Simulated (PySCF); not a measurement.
Level of theory: B3LYP-D3(BJ)/def2-TZVP // BP86-D3(BJ)/def2-SVP run with PySCF. Isolated molecules, 0 K electronic values unless said otherwise. One relaxed conformer stands for a flexible species; it need not be the lowest. B3LYP has the VWN-RPA correlation part, as in Gaussian. 

Reference species: [Mo(OH)(CH3)5] (neutral, multiplicity 1).

* **coordination number**: 6
* **mean distance from the central atom to its bonded neighbours**: 2.122 Å
* **HOMO**: -6.99 eV

Changed species: [Mo(OH)2(CH3)4] (4 of 6 OH replaced by CH3; the reference has 5 of 6 OH replaced by CH3).

Question: Give the shifts of the coordination number, mean distance from the central atom to its bonded neighbours and HOMO.

Answer: the coordination number stays essentially unchanged; the mean distance from the central atom to its bonded neighbours falls by 0.036 Å, to 2.086 Å; the HOMO falls by 0.15 eV, to -7.14 eV.
